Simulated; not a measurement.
All-electron atom: Pr2+ in [Kr] 4d10 4f3 5s1.75 5p6 5f0.25 (fractional occupations, a model configuration).

All-electron calculation, scalar-relativistic Kohn-Sham, LDA (Slater exchange, Perdew-Zunger correlation), spin-unpolarised, spherical densities, finite nucleus; Fermi nuclear charge, rms radius 4.8919 fm. Program: a radial shooting solver on a logarithmic mesh with Libxc functionals.

Energy parts (eV):
part                      energy
total                 -251136.10
kinetic                266634.21
electron-nucleus      -608597.67
Hartree                 96503.83
exchange-correlation    -5676.47

Orbitals (lengths in bohr, moments of r in powers of bohr; <r^-3> diverges for s and p1/2):
orbital,occ.,eigenvalue (eV),<r^-3>,<r^4>,<1/r>
1s,2,-41785.16,-,1.650e-06,64.62
2s,2,-6736.083,-,0.0002705,14.91
2p,6,-6032.361,8474,0.0001983,14.10
3s,2,-1464.395,-,0.01092,5.423
3p,6,-1241.419,1710,0.01139,5.133
3d,10,-927.4118,234.2,0.009368,4.873
4s,2,-302.6059,-,0.2796,2.268
4p,6,-229.7037,371.3,0.3682,2.090
4d,10,-125.3855,41.62,0.6198,1.821
4f,3,-16.2613,4.420,8.129,1.211
5s,1.75,-54.0212,-,9.338,0.8844
5p,6,-36.1929,52.40,17.73,0.7517
5f,0.25,-5.0351,0.09580,4013,0.1807

The highest occupied level is 5f at -5.035 eV. Summed over all electrons, <r^2> = 54.41 bohr^2, which gives a Langevin (diamagnetic) susceptibility term of -43.1 x 10^-6 cm^3/mol. The electron density at the nucleus is 4.317e+05 e/bohr^3 (large components only). The density falls to 0.001 e/bohr^3 at r = 3.63 bohr.

Run time: the calculation behind this took 0.16 s (wall time) on one thread (processor not recorded).
